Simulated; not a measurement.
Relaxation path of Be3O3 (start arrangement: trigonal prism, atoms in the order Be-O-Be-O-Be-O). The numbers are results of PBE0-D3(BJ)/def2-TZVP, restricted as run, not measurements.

```xyz
6

Be     0.9239     0.0000     0.8001
O      0.9239     0.0000    -0.8001
Be    -0.4619     0.8001     0.8001
O     -0.4619     0.8001    -0.8001
Be    -0.4619    -0.8001     0.8001
O     -0.4619    -0.8001    -0.8001
```
Charge 0, spin multiplicity 1.

Energy above the end point at the optimiser's evaluations (trial steps that it rejected included):

```
evaluation | kcal/mol
        1 | ############################## 542.87
        3 | #################### 366.48
        5 | ################# 309.24
        8 | ############# 238.70
       10 | ############ 216.20
       12 | ########### 199.82
       14 | ######### 170.27
       16 | ###### 114.75
       18 | #### 68.88
       21 | # 19.40
       23 |  0.02
       25 |  0.00
```

Distances along the way (Å):

| evaluation | Be1–O4 | O2–Be5 | Be3–O6 |
|---|---|---|---|
| 1 | 2.26 | 2.26 | 2.26 |
| 5 | 2.07 | 2.72 | 2.80 |
| 10 | 1.54 | 2.86 | 2.83 |
| 15 | 1.53 | 1.56 | 2.52 |
| 20 | 1.48 | 1.40 | 1.42 |
| 25 | 1.45 | 1.45 | 1.45 |

Outcome: the atoms rearrange to a planar six-membered ring of alternating Be and O (6 Be–O bonds, each Be bound to 2 O and each O to 2 Be, with 3 short Be···Be contacts across the ring); minimum (D3h). The multiplicity was held at 1; other spin states were not compared, and one may lie lower.
